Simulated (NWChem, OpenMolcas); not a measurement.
From NWChem to OpenMolcas

This NWChem 7.3.0 job computes doublet C2H8BN+:

sp.nw:
```
start sp
memory stack 880 mb heap 220 mb global 1100 mb
charge 1

geometry noautosym nocenter noautoz
 B     -0.114400     1.570600     0.019700
 N     -0.008500     0.190000     0.004900
 C     -0.578000    -0.663300     1.022900
 C      0.682700    -0.544600    -1.030100
 H      0.389000     2.200100    -0.866100
 H     -0.706400     2.097000     0.918000
 H     -1.301000    -1.362400     0.586800
 H     -1.083500    -0.057600     1.772800
 H      0.201000    -1.257500     1.514800
 H      0.002400    -1.239300    -1.536500
 H      1.089600     0.147000    -1.765500
 H      1.504000    -1.135200    -0.607700
end

basis spherical bse
 * library 3-21G
end

scf
 nopen 1
 uhf
 thresh 1e-08
 maxiter 80
end

task scf energy
```

```bash
$ nwchem sp.nw > sp.out
```

The shape is that of a PBE0-D4/def2-TZVP optimisation. That shape belongs to the parent species and isn't relaxed for this state.

It gives a total energy of -158.355950 Eh.

**Question.** Write the same calculation for OpenMolcas 26.06 as an input file of the program's own.

**Answer.** One way, which was run:

mol.input:
```
&GATEWAY
BasLib
$CurrDir
Coord
12
angstrom
B       -0.114400       1.570600       0.019700
N       -0.008500       0.190000       0.004900
C       -0.578000      -0.663300       1.022900
C        0.682700      -0.544600      -1.030100
H        0.389000       2.200100      -0.866100
H       -0.706400       2.097000       0.918000
H       -1.301000      -1.362400       0.586800
H       -1.083500      -0.057600       1.772800
H        0.201000      -1.257500       1.514800
H        0.002400      -1.239300      -1.536500
H        1.089600       0.147000      -1.765500
H        1.504000      -1.135200      -0.607700
Basis
3-21G
Group
NoSym
&SEWARD
&SCF
UHF
Charge
1
Spin
2
Thresholds
1e-10 1e-07 1e-07 1e-05
PrOrbitals
1
```

```bash
$ export MOLCAS_MEM=1860
$ pymolcas mol.input > mol.log
```

(Basis files named in the input come from the Basis Set Exchange and aren't shown.)

Its energy is -158.355950 Eh, the same as the first but for the last digit, at most.

Wall time with 12 atoms in the input: NWChem, 3 s on one thread of Intel Xeon 6975P-C (Granite Rapids). The hosts were shared with other jobs.
